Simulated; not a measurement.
Values are calculated unless marked as measured or tabulated.
All-electron atom: C in [He] 2s2 2p2.

Level of theory: non-relativistic Kohn-Sham, PBEsol, spin-polarised, spherical densities, point nucleus; open shells are filled with parallel spins first (a radial shooting solver on a logarithmic mesh with Libxc functionals).

Energy parts (eV):
part                     energy
total                 -1023.788
kinetic                1019.819
electron-nucleus      -2391.622
Hartree                 482.826
exchange-correlation   -134.811

Orbitals (lengths in bohr, moments of r in powers of bohr):
orbital,occ.,eigenvalue (eV),<r^4>
1s up,1,-271.6760,0.02667
1s down,1,-270.8433,0.02620
2s up,1,-14.5141,16.85
2s down,1,-11.7501,20.32
2p up,2,-6.0568,38.81
2p down,0,-3.5095,69.37

The highest occupied level is 2p up at -6.057 eV. Virial ratio -V/T = 2.00389. For comparison, the ionisation energy in NIST's Atomic Spectra Database is 11.260 eV (measured). In exact Kohn-Sham theory the highest level is minus the ionisation energy, but local and semilocal functionals leave it too shallow, through self-interaction and a potential that decays too fast; potentials with the right tail come closer. Spin moment in Bohr magnetons: 2.

Run time: the calculation behind this took 0.07 s of wall time on one thread (processor not recorded).
